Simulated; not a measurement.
The numbers below are computed, except where a source is named.
The promethium ion Pm3+, configuration [Xe] 4f4 (the NIST ground configuration).

Level of theory: scalar-relativistic Kohn-Sham, MS2 meta-GGA, spin-unpolarised, spherical densities, finite nucleus; meta-GGA in the generalised Kohn-Sham scheme; Fermi nuclear charge, rms radius 4.962 fm (a radial shooting solver on a logarithmic mesh with Libxc functionals).

Energy parts (eV):
total: -272609.54
kinetic: 290758.34
electron-nucleus: -661074.99
Hartree: 103886.53
exchange-correlation: -6179.42

Orbitals (lengths in bohr, moments of r in powers of bohr; r(90%) holds 90 % of the orbital's charge):
\begin{tabular}{lrrr}
orbital & occ. & eigenvalue (eV) & r(90%) \\ \hline
1s & 2 & -45088.84 & 0.0418 \\
2s & 2 & -7364.666 & 0.153 \\
2p & 6 & -6574.518 & 0.142 \\
3s & 2 & -1636.513 & 0.381 \\
3p & 6 & -1387.112 & 0.387 \\
3d & 10 & -1046.922 & 0.369 \\
4s & 2 & -352.4722 & 0.848 \\
4p & 6 & -270.2796 & 0.908 \\
4d & 10 & -154.3323 & 1.03 \\
5s & 2 & -69.6953 & 2.02 \\
5p & 6 & -49.3744 & 2.33 \\
4f & 4 & -31.2015 & 1.60 \\
\end{tabular}

The highest occupied level is 4f at -31.202 eV. The electron density at the nucleus is 5.137e+05 e/bohr^3 (large components only).

Timing: the run behind this needed 0.08 s of wall time on one thread (processor not recorded).
